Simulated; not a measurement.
Exchange energies: the exact (Fock) value of the Kohn-Sham orbitals and density-functional approximations, as 100 (|E| - |E exact|)/|E exact|, negative where the magnitude is too small. Species: C2+ [He] 2s2; Eu+ [Xe] 4f7 6s1. All-electron calculation, non-relativistic Kohn-Sham, r2SCAN, spin-polarised, spherical densities, point nucleus; meta-GGA in the generalised Kohn-Sham scheme. Program: a radial shooting solver on a logarithmic mesh with Libxc functionals. Every spin shell is full or empty, so the densities are truly spherical. Functionals are evaluated on that one density, not self-consistently.

exact (hartree): C2+ -4.31041; Eu+ -230.277
LDA: C2+ -12.89; Eu+ -4.22
PBEsol: C2+ -5.32; Eu+ -1.91
PW91: C2+ -0.68; Eu+ +0.15
WC: C2+ -3.07; Eu+ -0.61
AM05: C2+ -10.16; Eu+ -3.96
r2SCAN: C2+ -0.38; Eu+ -0.04
MS2: C2+ +0.55; Eu+ -0.51
TASK: C2+ -2.65; Eu+ -1.99

Of two timed runs behind this, the shorter needed 0.14 s of wall time and the longer 0.4 s, on one thread (processor not recorded).
